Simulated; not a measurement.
The astatine ion At35+, configuration [Kr] 4d10 4f4. Method: Dirac Kohn-Sham, exchange-only PBE, spin-unpolarised, spherical densities, finite nucleus; open shells fill j = l - 1/2 first; Fermi nuclear charge, rms radius 5.5391 fm; computed with a radial shooting solver on a logarithmic mesh with Libxc functionals.

Normalised radial functions P(r) = r R(r) (large component), r in bohr:

```
   r/bohr * 4s1/2 (the largest magnitude, 2.01, reaches the edge; | marks zero)
 0.001384                             |   *
  0.00156                             |   *
 0.001759                             |    *
 0.001983                             |    *
 0.002236                             |    *
 0.002521                             |     *
 0.002842                             |     *
  0.00323                             |     *
 0.003642                             |      *
 0.004107                             |      *
  0.00463                             |      *
 0.005221                             |      *
 0.005886                             |      *
 0.006637                             |      *
 0.007483                             |      *
 0.008437                             |      *
 0.009589                             |     *
  0.01081                             |     *
  0.01219                             |    *
  0.01374                             |  *
   0.0155                             | *
  0.01747                             *
   0.0197                           * |
  0.02221                         *   |
  0.02504                       *     |
  0.02846                     *       |
  0.03209                   *         |
  0.03618                  *          |
   0.0408                  *          |
    0.046                  *          |
  0.05186                   *         |
  0.05848                      *      |
  0.06593                          *  |
  0.07434                             |*
  0.08449                             |     *
  0.09526                             |          *
   0.1074                             |              *
   0.1211                             |               *
   0.1365                             |               *
    0.154                             |            *
   0.1736                             |      *
   0.1957                            *|
   0.2207                    *        |
   0.2508           *                 |
   0.2828     *                       |
   0.3188  *                          |
   0.3595  *                          |
   0.4053     *                       |
    0.457          *                  |
   0.5152               *             |
   0.5809                    *        |
    0.655                        *    |
   0.7444                           * |
   0.8394                            *|
   0.9464                             *
    1.067                             *
    1.203                             *
```

4s1/2: eigenvalue -2209.3 eV, 3 radial nodes at r = 0.0177, 0.0725, 0.193 bohr, <r> = 0.347 bohr, 90 % of the charge inside 0.494 bohr.

Cost: the calculation behind this took 0.12 s of wall time on one thread (processor not recorded).
